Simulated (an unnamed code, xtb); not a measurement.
Bond length: GFN2-xTB against PBE0 for 8 species with Si–Si bonds (Å; each level at its own relaxed geometries; xtb for GFN2-xTB; the unnamed code for the rest; where no basis is named, def2-TZVP; DFT functionals carry a dispersion term only where D3 is named).

```csv
species,quantity,GFN2-xTB
"CH7FSi2 (SMILES FC[SiH2][SiH3]), singlet",mean Si–Si bond,2.314
"H5NSi2, N1[SiH2][SiH2]1 (C2v), singlet",mean Si–Si bond,2.279
"C3H12Si2 (SMILES CC[Si@H](C)[SiH3]), singlet",mean Si–Si bond,2.319
"isotetrasilane (SMILES [SiH3][SiH]([SiH3])[SiH3]), singlet",mean Si–Si bond,2.328
"CH8OSi2 (SMILES OC[SiH2][SiH3]), singlet",mean Si–Si bond,2.308
"CH10Si3 (SMILES C[SiH]([SiH3])[SiH3]), singlet",mean Si–Si bond,2.323
"Cl2H6Si3 (SMILES [SiH3][Si@H](Cl)[SiH2]Cl), singlet",mean Si–Si bond,2.331
"CH12Si4 (SMILES C[Si]([SiH3])([SiH3])[SiH3]), singlet",mean Si–Si bond,2.340
```

Problem. In which direction, and by how much, should these GFN2-xTB values differ from PBE0?

Solution. Over these rows GFN2-xTB lies above PBE0 in 1 and below it in 7. Mean signed difference -0.012 Å (median -0.017), mean absolute 0.024 Å. Range: -0.037 (CH8OSi2 (SMILES OC[SiH2][SiH3]), singlet) to +0.048 (H5NSi2, N1[SiH2][SiH2]1 (C2v), singlet); nearest: CH12Si4 (SMILES C[Si]([SiH3])([SiH3])[SiH3]), singlet.

```json
[
 {"species": "CH7FSi2 (SMILES FC[SiH2][SiH3]), singlet", "quantity": "mean Si–Si bond", "GFN2-xTB": "2.314", "PBE": "2.350", "PBE0": "2.342", "GFN2-xTB − PBE0": "-0.028"},
 {"species": "H5NSi2, N1[SiH2][SiH2]1 (C2v), singlet", "quantity": "mean Si–Si bond", "GFN2-xTB": "2.279", "PBE": "2.248", "PBE0": "2.231", "GFN2-xTB − PBE0": "+0.048"},
 {"species": "C3H12Si2 (SMILES CC[Si@H](C)[SiH3]), singlet", "quantity": "mean Si–Si bond", "GFN2-xTB": "2.319", "PBE": "2.358", "PBE0": "2.349", "GFN2-xTB − PBE0": "-0.031"},
 {"species": "isotetrasilane (SMILES [SiH3][SiH]([SiH3])[SiH3]), singlet", "quantity": "mean Si–Si bond", "GFN2-xTB": "2.328", "PBE": "2.350", "PBE0": "2.341", "GFN2-xTB − PBE0": "-0.014"},
 {"species": "CH8OSi2 (SMILES OC[SiH2][SiH3]), singlet", "quantity": "mean Si–Si bond", "GFN2-xTB": "2.308", "PBE": "2.353", "PBE0": "2.345", "GFN2-xTB − PBE0": "-0.037"},
 {"species": "CH10Si3 (SMILES C[SiH]([SiH3])[SiH3]), singlet", "quantity": "mean Si–Si bond", "GFN2-xTB": "2.323", "PBE": "2.352", "PBE0": "2.344", "GFN2-xTB − PBE0": "-0.020"},
 {"species": "Cl2H6Si3 (SMILES [SiH3][Si@H](Cl)[SiH2]Cl), singlet", "quantity": "mean Si–Si bond", "GFN2-xTB": "2.331", "PBE": "2.353", "PBE0": "2.343", "GFN2-xTB − PBE0": "-0.012"},
 {"species": "CH12Si4 (SMILES C[Si]([SiH3])([SiH3])[SiH3]), singlet", "quantity": "mean Si–Si bond", "GFN2-xTB": "2.340", "PBE": "2.353", "PBE0": "2.344", "GFN2-xTB − PBE0": "-0.004"}
]
```

PBE0 is itself an approximate functional, so these are differences between two approximations. How the rows were picked: each rests on the lowest structure that PBE0 found for a species, here main-group singlets alone whose bonds of this kind lie within 0.06 Å of each other, and only if it has the bonds drawn (isomer and cluster sets apart). 102 such values of this class stand on points that pass the checks (modes over 15 cm⁻¹, clear bonding, no singlet with degenerate open orbitals and, where defined, T1 under 0.022 for singlets or 0.03 for open shells and <S²> within 0.1 of the pure value); species with a large T1 in CCSD(T) are not taken. For 42 of them GFN2-xTB reaches like points (same bonds, angles within 12°, torsions within 30°, angle sums at three-coordinate atoms within 8°) that pass too; the other 60 are left out, so the spread may be understated. These 8, one a species, are a random draw from those not tabulated elsewhere. Differences are taken before rounding.
